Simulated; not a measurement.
Values are calculated unless marked as measured or tabulated.
Q: Coulomb parameter of the 4f shell of the praseodymium ion Pr2+ in the model configuration [Xe] 4f2 5d1, as a second difference U = [E(n + 1) + E(n - 1) - 2 E(n)] / (1)^2 with all orbitals relaxed. "Bare": the charge of the atom changes with n. "Screened": the 5d shell takes up the change at fixed total charge, which measures U(4f,4f) + U(5d,5d) - 2 U(4f,5d). Code: a radial shooting solver on a logarithmic mesh with Libxc functionals. Model: scalar-relativistic Kohn-Sham, PBEsol, spin-unpolarised, spherical densities, point nucleus. Estimate both.

A: U(bare) = 15.757 eV, U(screened by 5d) = 4.410 eV, against the Slater integral F0(4f,4f) = 24.581 eV with frozen orbitals.

Time and hardware: 5 timed runs behind this needed 0.18 to 0.2 s of wall time each (median 0.18 s), on one thread (processor not recorded).
